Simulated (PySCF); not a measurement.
B(H)3(CO) (CH₃BO), SMILES B.[C-]#[O+] (of its parts, which are bonded in the computed structure), neutral, multiplicity 1.

Geometry optimised at PBE-D3(BJ)/def2-TZVP. The isomer is the one that the SMILES or the coordinates give; other isomers of the formula were not compared.

Level of theory: PySCF with TDDFT-ωB97X/def2-SVPD.

Vertical excitations; the highest root listed may be one member of a degenerate set. Gas-phase values at a fixed geometry. State labels are in the subgroup Cs.

```tsv
state	symmetry	energy (eV)	λ (nm)	f	main pairs
S1	A"	6.50	191	0.000	HOMO→LUMO 50 %, HOMO−1→LUMO+1 50 %
S2	A'	6.77	183	0.017	HOMO−1→LUMO, HOMO→LUMO+1 (degenerate set)
S3	A"	6.77	183	0.017	HOMO−1→LUMO+1, HOMO→LUMO (degenerate set)
S4	A'	8.42	147	0.655	HOMO−1→LUMO 48 %, HOMO→LUMO+1 48 %
S5	A"	8.74	142	0.036	HOMO−2→LUMO+1 (degenerate set)
S6	A'	8.74	142	0.036	HOMO−2→LUMO (degenerate set)
S7	A'	9.28	134	0.121	HOMO−1→LUMO+2 (degenerate set)
S8	A"	9.28	134	0.121	HOMO→LUMO+2 (degenerate set)
S9	A"	10.01	124	0.000	HOMO−3→LUMO 49 %, HOMO−4→LUMO+1 49 %
S10	A'	10.37	120	0.004	HOMO−4→LUMO 48 %, HOMO−3→LUMO+1 48 %
T1	A'	5.92	209	0	HOMO→LUMO+1 49 %, HOMO−1→LUMO 49 %
T2	A'	6.19	200	0	HOMO−1→LUMO, HOMO→LUMO+1 (degenerate set)
T3	A"	6.19	200	0	HOMO→LUMO, HOMO−1→LUMO+1 (degenerate set)
T4	A"	6.51	190	0	HOMO−1→LUMO+1 50 %, HOMO→LUMO 50 %
```
Triplets are in the Tamm–Dancoff approximation, which puts them higher than full response would, so one can lie above its singlet here.
